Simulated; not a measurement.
`C[B](C)[GeH3]` + `N[SiH2][SiH3]` → `[SiH3][SiH2][NH][GeH3]` + `CBC`  (cleavage of the Ge–B bond)

Gas-phase electronic energies from the program, PBE0-D4/def2-TZVP geometries. CCSD(T)/CBS is the MP2 limit (def2-TZVPP, def2-QZVPP) plus CCSD(T) − MP2 in def2-TZVPP, frozen cores. This one scheme is used for every species. DFT in def2-TZVPP. For Ge outer-core shells are correlated without core-valence functions, which leaves a few kJ/mol of doubt a bond. Scalar relativity is left out up to krypton. One conformer a species, not always the lowest.

`C[B](C)[GeH3]`:

```xyz
13

C     0.252   -1.448   -0.826
B     0.130   -0.042   -0.167
C     0.973    1.167   -0.676
Ge   -1.172    0.253    1.428
H     0.134   -2.288   -0.137
H    -0.608   -1.517   -1.513
H     1.149   -1.588   -1.435
H     1.305    1.069   -1.715
H     1.889    1.147   -0.062
H     0.531    2.153   -0.521
H    -2.253    1.298    1.076
H    -1.907   -1.021    1.892
H    -0.424    0.816    2.655
```

`N[SiH2][SiH3]`:

Cartesian coordinates in Å:
```
N -1.262 -1.176 -0.476
Si -0.144 0.078 -0.865
Si 0.892 0.794 1.108
H -0.959 -1.956 0.084
H -1.934 -1.474 -1.165
H -0.918 1.187 -1.486
H 0.927 -0.291 -1.844
H 1.506 -0.367 1.814
H -0.082 1.435 2.032
H 1.973 1.770 0.798
```

`[SiH3][SiH2][NH][GeH3]`:

Z-matrix (Å, degrees):
```
Si
Si 1 2.343
H 1 1.488 2 111.1
H 1 1.489 2 111.0 3 -121.1
H 1 1.491 2 109.7 3 119.4
N 2 1.723 1 110.1 3 -65.7
H 2 1.489 1 110.6 3 52.5
H 2 1.496 1 108.2 3 168.9
Ge 6 1.841 2 126.9 1 150.4
H 6 1.009 2 116.9 1 -46.4
H 9 1.538 6 108.1 2 -152.1
H 9 1.534 6 106.6 2 -32.2
H 9 1.543 6 111.8 2 87.8
```

`CBC`:

Z-matrix (Å, degrees):
```
C
B 1 1.558
H 1 1.093 2 113.7
H 1 1.102 2 105.5 3 114.6
H 1 1.092 2 115.1 3 -128.0
C 2 1.557 1 123.5 3 143.0
H 2 1.204 1 118.3 3 -36.9
H 6 1.102 2 105.4 1 -101.6
H 6 1.093 2 113.8 1 143.8
H 6 1.093 2 115.0 1 15.7
```

CCSD(T)/CBS gives -3.4 kcal/mol.

(1) Another level gave -2.9 kcal/mol. Which?
A. RPA@PBE/def2-TZVPP
B. PBE0/def2-TZVPP
C. r2SCAN0-D4/def2-TZVPP
D. LDA (SPW92)/def2-TZVPP

Largest T1 diagnostic among the species: 0.012.

Answers

(1) C. r2SCAN0-D4 -2.9, RPA@PBE/def2-TZVPP -4.7, LDA (SPW92) 0.4, PBE0 -1.7 kcal/mol.

From BLYP to BHLYP (50 % exact exchange), in def2-TZVPP and without D4, ΔE moves by −2.4 kcal/mol. In def2-TZVPP, CCSD(T) changes the Hartree–Fock value by +3.9 kcal/mol (the triples alone add +0.3 kcal/mol) and MP2 changes it by +3.0 kcal/mol.

CCSD(T)/CBS has its own doubt, a few kJ/mol and more with outer-core shells, so smaller differences from it don't rank the levels.

Wall-clock times of runs on species here (10 to 13 atoms): PBE0-D4/def2-TZVPP single point (4 runs), 1.6 to 7.5 s each on 2 to 4 threads; r2SCAN0-D4/def2-TZVPP single point (4 runs), 2.3 to 8 s each on 2 to 4 threads; CCSD(T)/def2-QZVPP single point, 20 s on one NVIDIA H100 GPU, with 2 threads; PBE0-D4/def2-TZVP relaxation (4 runs), 16 to 37 s each on 2 to 4 threads; CCSD(T)/def2-TZVPP single point (4 runs), 6.5 s to 2.7 min each on 2 to 4 threads, plus one NVIDIA H100 GPU for one of the runs; PBE0-D4/def2-TZVP vibrational analysis (3 runs), 79 s to 2.8 min each on 2 to 4 threads. The processor was AMD EPYC 9R45 (where recorded). Some hosts and some GPUs were shared, so the times are rough. The program was a development build.
